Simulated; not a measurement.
`C=CCOC(C)=O` → `C=COC(C)=O` + `[CH2]` (triplet)  (formal loss of a carbene)

Isolated molecules relaxed with PBE0-D4/def2-TZVP; ΔE leaves out vibrations. CCSD(T)/CBS is the MP2 limit (def2-TZVPP, def2-QZVPP) plus CCSD(T) − MP2 in def2-TZVPP, frozen cores. This one scheme is used for every species. Functionals use def2-TZVPP. Triplets are unrestricted, without spin–orbit coupling. One conformer a species, not always the lowest.

`C=CCOC(C)=O`:

Cartesian coordinates in Å:
```
C 0.034 -2.865 0.076
C 0.491 -1.623 0.037
C 0.057 -0.623 -0.977
O -0.580 0.512 -0.368
C 0.236 1.460 0.116
C -0.549 2.582 0.720
O 1.435 1.397 0.065
H 0.389 -3.579 0.811
H -0.709 -3.218 -0.633
H 1.236 -1.284 0.751
H 0.912 -0.269 -1.559
H -0.693 -1.045 -1.646
H -1.149 2.205 1.550
H 0.131 3.353 1.073
H -1.239 2.996 -0.018
```

`C=COC(C)=O`:

```xyz
12

C    -0.366    1.425   -2.063
C     0.339    0.878   -1.090
O    -0.270    0.060   -0.172
C     0.500   -0.474    0.812
C    -0.333   -1.331    1.708
O     1.675   -0.270    0.921
H    -1.429    1.247   -2.166
H     0.126    2.067   -2.780
H     1.401    1.016   -0.935
H    -0.797   -2.131    1.128
H    -1.138   -0.737    2.145
H     0.291   -1.751    2.493
```

`[CH2]` (triplet):

Z-matrix (Å, degrees):
```
C
H 1 1.079
H 1 1.079 2 134.9
```

| level | ΔE (kJ/mol) |
| --- | --- |
| PBE-D4 | 431.8 |
| r2SCAN-D4 | 404.3 |
| ωB97X-V | 442.1 |
| ωB97M-V | 433.4 |
| B2PLYP | 420.7 |
| PBE | 424.7 |
| CCSD/def2-TZVPP | 412.0 |
| CCSD/CBS(def2) | 423.0 |

Q: What does CCSD(T)/CBS give? (Best estimate.)

A: the program gave: +434.0 kJ/mol. The listed levels differ from it by -2.2, -29.7, 8.1, -0.6, -13.3, -9.3, -22.0, -11.0 kJ/mol.

Largest T1 diagnostic among the species: 0.014.

In def2-TZVPP, CCSD(T) changes the Hartree–Fock value by +135.5 kJ/mol (the triples alone add +11.0 kJ/mol) and MP2 changes it by +147.4 kJ/mol. From PBE to PBE0 (25 % exact exchange), in def2-TZVPP and without D4, ΔE moves by −5.7 kJ/mol.

CCSD(T)/CBS has its own doubt, a few kJ/mol and more with outer-core shells, so smaller differences from it don't rank the levels.

Wall times of runs on species here (3 to 15 atoms): PBE0-D4/def2-TZVPP single point (3 runs), 0.5 to 4.1 s each on 2 to 4 threads, plus one NVIDIA H100 GPU for one of the runs; wB97X-V/def2-TZVPP single point (3 runs), 0.96 to 8.5 s each on 2 to 4 threads, plus one NVIDIA H100 GPU for one of the runs; CCSD(T)/def2-TZVPP single point (3 runs), 1 s to 5.3 min each on 2 to 4 threads, plus one NVIDIA H100 GPU for one of the runs; PBE0-D4/def2-TZVP vibrational analysis (2 runs), 1.9 s to 3.3 min each on 2 to 4 threads. They ran on AMD EPYC 7R13 or Arm Neoverse V1. The hosts and some GPUs were shared, and the program was a development build.
